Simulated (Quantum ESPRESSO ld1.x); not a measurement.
Results of a calculation; reference values are marked as such.
Species: Hg5+. Configuration: [Xe] 4f14 5d7. Code: ld1.x of Quantum ESPRESSO 7.5. Model: Dirac Kohn-Sham, PBE, spin-unpolarised, spherical densities, point nucleus; open shells are shared between the two j in proportion to 2j + 1.

Unscreened Slater integrals over Kohn-Sham orbitals (hartree). Large and small components are both included.

integral,value
"F0(5d5/2,5d5/2)",0.68606
"F2(5d5/2,5d5/2)",0.36388
"F4(5d5/2,5d5/2)",0.24460
"F0(5d5/2,5d3/2)",0.69499
"F2(5d5/2,5d3/2)",0.36823
"G2(5d5/2,5d3/2)",0.36771
"G4(5d5/2,5d3/2)",0.24722
"F0(5d5/2,5p3/2)",0.75666
"F2(5d5/2,5p3/2)",0.38894
"G1(5d5/2,5p3/2)",0.47828
"G3(5d5/2,5p3/2)",0.29885
"F0(5d5/2,5p1/2)",0.77830
"G3(5d5/2,5p1/2)",0.27614
"F0(5d5/2,4f7/2)",0.87578
"F2(5d5/2,4f7/2)",0.21661
"F4(5d5/2,4f7/2)",0.10258
"G1(5d5/2,4f7/2)",0.068457
"G3(5d5/2,4f7/2)",0.066674
"G5(5d5/2,4f7/2)",0.053992
"F0(5d3/2,5d3/2)",0.70438
"F2(5d3/2,5d3/2)",0.37333
"F0(5d3/2,5p3/2)",0.76948
"F2(5d3/2,5p3/2)",0.39937
"G1(5d3/2,5p3/2)",0.49750
"G3(5d3/2,5p3/2)",0.31087
"F0(5d3/2,5p1/2)",0.79266
"G1(5d3/2,5p1/2)",0.46625
"F0(5d3/2,4f7/2)",0.89678
"F2(5d3/2,4f7/2)",0.22791
"G3(5d3/2,4f7/2)",0.071482
"G5(5d3/2,4f7/2)",0.057699
"F0(5p3/2,5p3/2)",0.86081
"F2(5p3/2,5p3/2)",0.46584
"F0(5p3/2,5p1/2)",0.89620
"G2(5p3/2,5p1/2)",0.47129
"F0(5p3/2,4f7/2)",1.0616
"F2(5p3/2,4f7/2)",0.32568
"G2(5p3/2,4f7/2)",0.11667
"G4(5p3/2,4f7/2)",0.10083
"F0(5p1/2,5p1/2)",0.93838
"F0(5p1/2,4f7/2)",1.1421
"G4(5p1/2,4f7/2)",0.12802
"F0(4f7/2,4f7/2)",1.8843
"F2(4f7/2,4f7/2)",0.94091
"F4(4f7/2,4f7/2)",0.60029
"F6(4f7/2,4f7/2)",0.43483

Time and hardware: the calculation behind this needed 1.8 s (wall time) on one thread (processor not recorded).
